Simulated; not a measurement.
`FB1C[Te]1` at its PBE0-D4/def2-TZVP geometry, where that method's forces vanish. The species carries charge 0 and has multiplicity 1. Te: def2 effective core potential.

```xyz
6

F    -0.1400   -1.4711    1.5151
B    -0.2942   -0.6470    0.5152
C     0.4176    0.4642   -0.2354
Te   -1.6377   -0.0644   -0.9938
H     1.1929    0.2446   -0.9635
H     0.4613    1.4737    0.1624
```

Q: What forces (eV/Å) does r2SCAN-D4/def2-TZVPP give on these atoms in the Gaussian-basis code of the program? (Estimate.)

A: the program gave:
```
F1   0.024 -0.115  0.141
B2   0.021  0.118 -0.115
C3   0.184  0.011  0.107
Te4 -0.219 -0.027 -0.112
H5  -0.014  0.021  0.003
H6   0.004 -0.008 -0.024
```

Wall time of a run on this molecule: PBE0-D4/def2-TZVP vibrational analysis, 82 s. It ran on 2 threads of Arm Neoverse V1. Shared host; development build.
